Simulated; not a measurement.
Results of a calculation; reference values are marked as such.
Ionisation ladder of lutetium, from Lu66+ to Lu70+. Each ion is in the ground configuration listed by NIST, and IE = E(next ion) - E(this ion), with E = 0 for the bare nucleus. Level of theory: scalar-relativistic Kohn-Sham, exchange-only LDA, spin-polarised, spherical densities, point nucleus; open shells are filled with parallel spins first (spin-orbit coupling, left out, can overturn this in heavy ions) (a radial shooting solver on a logarithmic mesh with Libxc functionals).

species,configuration,E (hartree),"IE, Delta-SCF (eV)",-e(HOMO) (eV),HOMO,<r> HOMO (bohr),"IE, NIST (eV)",kind,error (eV)
Lu66+,[He] 2s2 2p1,-7282.6181,16249.3,16097.0,2p up,0.0692,17120,theory,-870.7
Lu67+,[He] 2s2,-6685.4676,17632.8,17515.6,2s,0.0783,17610,theory,+22.8
Lu68+,[He] 2s1,-6037.4751,17950.6,17831.0,2s up,0.0780,17928.1,theory,+22.5
Lu69+,[He],-5377.8027,72495,72019,1s,0.0192,72322.9,theory,+172.3
Lu70+,1s1,-2713.6540,73842,73361,1s up,0.0191,73804.4,theory,+37.9

Reference values: NIST Atomic Spectra Database (exp. = measured, semi-emp. = semi-empirical, theory = theoretical value adopted there). The ionisation energy per charge of the ion left behind rises most, in proportion, at Lu69+ ([He]), from 260.15 to 1035.6 eV. Open shells are spherical and high-spin; term and fine-structure splittings are not resolved. Spin-orbit splitting is averaged out at the scalar-relativistic level. Nuclear size, the Breit interaction and QED, all absent here, shift the 1s and 2s values of heavy ions.

Time and hardware: 5 timed runs behind this needed 0.03 to 0.06 s of wall time each (median 0.04 s), on one thread (processor not recorded).
